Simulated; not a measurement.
Reactions of C4H7Al, SMILES `C#[C][AlH][CH2]C`.

Calculated with an electronic-structure code (gas phase, PBE0-D4/def2-TZVP geometries, no zero-point term in ΔE). CBS: MP2 limit from def2 TZ/QZ plus the TZ coupled-cluster correction, frozen cores. This one scheme is used for every species. Double bonds are as drawn, so ΔE can hold a change between cis and trans. def2 core potentials past Kr. For Ge, In outer-core shells are correlated without core-valence functions, which leaves a few kJ/mol of doubt a bond. Scalar relativity is left out up to krypton. Each species was taken in one conformer, which may not be the lowest.

(1) Order these by ΔE at CCSD(T)/CBS, lowest first. (Estimate.)
A. `C#[C][AlH][CH2]C` + `BO` → `C[CH2][AlH2]` + `C#CBO`
B. `C#[C][AlH][CH2]C` + `[OH][In]([OH])[F]` → `C#[C][AlH][F]` + `C[CH2][In]([OH])[OH]`
C. `C#[C][AlH][CH2]C` + `[SiH3][CH2][AlH][SiH3]` → `C[CH2][AlH][AlH][SiH3]` + `C#CC[SiH3]`
D. `C#[C][AlH][CH2]C` + `[NH2][Ge][NH2]` → `C#[C][AlH][NH2]` + `C[CH2][Ge][NH2]`
E. `C#[C][AlH][CH2]C` + `[SiH3]/C=C\S` → `C[CH2][AlH][SH]` + `C#C/C=C\[SiH3]`
F. `C#[C][AlH][CH2]C` + `[AlH2][SiH2]C[SiH3]` → `C[CH2][AlH][AlH2]` + `C#C[SiH2]C[SiH3]`
G. `C#[C][AlH][CH2]C` + `C[SiH]` → `CC[Si]C` + `C#[C][AlH2]`

Largest T1 diagnostic: 0.017, for `[OH][In]([OH])[F]`.

Answers

(1) B (-138.3 kJ/mol), E (-90.8 kJ/mol), D (-37.8 kJ/mol), G (-3.5 kJ/mol), A (+19.7 kJ/mol), F (+36.9 kJ/mol), C (+95.4 kJ/mol).

Wall times of runs on species here (5 to 15 atoms): PBE0-D4/def2-TZVP relaxation (22 runs), 3.9 to 78 s each; PBE0-D4/def2-TZVP vibrational analysis (16 runs), 13 s to 6.4 min each. They ran on 2 to 4 threads of various AMD EPYC, Arm Neoverse and Intel Xeon processors (where recorded). Some hosts were shared, and the program was a development build.
